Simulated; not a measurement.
input.yaml

```yaml
crystal:
  periodic: [false, false, false]
  atoms:
    - { symbol: Si, position_ang: [0.316794, 6.3e-05, -0.109724] }
    - { symbol: Cl, position_ang: [0.280568, 2.4e-05, 1.948242] }
    - { symbol: Cl, position_ang: [2.269981, -0.000884, -0.679416] }
    - { symbol: Cl, position_ang: [-0.589462, 1.674137, -0.803609] }
    - { symbol: Cl, position_ang: [-0.591095, -1.672957, -0.80396] }
    - { symbol: F, position_ang: [-2.744684, -0.000838, 1.226472] }
    - { symbol: H, position_ang: [-2.086201, 0.000455, 1.875496] }
basis:
  gaussian: { orbitals: def2-SVP }
hamiltonian:
  xc: pbe0
  dispersion: d4
neb:
  order_check: false
  images: 6
  f_tol: 0.05
  max_iterations: 60
  climbing: false
  final_atoms:
    - { symbol: Si, position_ang: [-0.41379384, 0.00021458, -0.66684174] }
    - { symbol: Cl, position_ang: [-0.24159581, -0.0008006, 3.6137994] }
    - { symbol: Cl, position_ang: [1.45862104, -0.00042304, 0.09381748] }
    - { symbol: Cl, position_ang: [-0.7593733, 1.66977865, -1.75555001] }
    - { symbol: Cl, position_ang: [-0.7604246, -1.6690262, -1.75571895] }
    - { symbol: F, position_ang: [-1.45348356, 0.00047601, 0.56973461] }
    - { symbol: H, position_ang: [-0.97404893, -0.0002194, 2.5542602] }
  initial_path:
    images:
      - { positions_ang: [[0.316794, 6.3e-05, -0.109724], [0.280568, 2.4e-05, 1.948242], [2.269981, -0.000884, -0.679416], [-0.589462, 1.674137, -0.803609], [-0.591095, -1.672957, -0.80396], [-2.744684, -0.000838, 1.226472], [-2.086201, 0.000455, 1.875496]] }
      - { positions_ang: [[0.23014057, 1.73e-05, -0.07362893], [0.17846048, -7.953e-05, 2.10444819], [2.20615942, -0.00081041, -0.66217505], [-0.69609719, 1.69248956, -0.78216836], [-0.69755586, -1.69149182, -0.78252648], [-2.47494799, -0.00049014, 1.03230716], [-1.89025843, 0.00036504, 1.81724446]] }
      - { positions_ang: [[0.14348715, -2.839e-05, -0.03753386], [0.07635296, -0.00018307, 2.26065438], [2.14233783, -0.00073681, -0.6449341], [-0.80273237, 1.71084212, -0.76072772], [-0.80401672, -1.71002664, -0.76109295], [-2.20521198, -0.00014228, 0.83814233], [-1.69431586, 0.00027507, 1.75899292]] }
      - { positions_ang: [[0.05683372, -7.409e-05, -0.00143879], [-0.02575457, -0.0002866, 2.41686057], [2.07851625, -0.00066322, -0.62769314], [-0.90936756, 1.72919468, -0.73928709], [-0.91047757, -1.72856146, -0.73965943], [-1.93547598, 0.00020558, 0.64397749], [-1.49837329, 0.00018511, 1.70074138]] }
      - { positions_ang: [[-0.04753597, -5.244e-05, -0.08102703], [-0.1003494, -0.0004044, 2.65479734], [1.96260768, -0.00059737, -0.51723122], [-0.9336406, 1.72857206, -0.87527866], [-0.93466752, -1.72799991, -0.875625], [-1.75101877, 0.00039329, 0.55015787], [-1.33949442, 8.877e-05, 1.7977077]] }
      - { positions_ang: [[-0.16962193, 3.657e-05, -0.2762986], [-0.14743153, -0.00053646, 2.97446469], [1.79461213, -0.00053926, -0.31354832], [-0.8755515, 1.70897426, -1.16870245], [-0.87658655, -1.70834201, -1.16898965], [-1.65184037, 0.00042087, 0.55668345], [-1.21767926, -1.396e-05, 2.04989187]] }
      - { positions_ang: [[-0.29170789, 0.00012557, -0.47157017], [-0.19451367, -0.00066853, 3.29413205], [1.62661659, -0.00048115, -0.10986542], [-0.8174624, 1.68937645, -1.46212623], [-0.81850557, -1.6886841, -1.4623543], [-1.55266196, 0.00044844, 0.56320903], [-1.09586409, -0.00011668, 2.30207604]] }
      - { positions_ang: [[-0.41379384, 0.00021458, -0.66684174], [-0.24159581, -0.0008006, 3.6137994], [1.45862104, -0.00042304, 0.09381748], [-0.7593733, 1.66977865, -1.75555001], [-0.7604246, -1.6690262, -1.75571895], [-1.45348356, 0.00047601, 0.56973461], [-0.97404893, -0.0002194, 2.5542602]] }
```

Command:

```bash
$ dft run input.yaml --threads 4 --pin off --max-ram 5120MiB --backend cpu --events-out ev --progress --plain --runs-dir out
```

Hardware: 4 threads of Arm Neoverse V2 (shared host).

Task: Roughly how long does this run take, and how much memory?

Result: 88 s, with a peak of 0.29 GiB, for 9 band iterations.
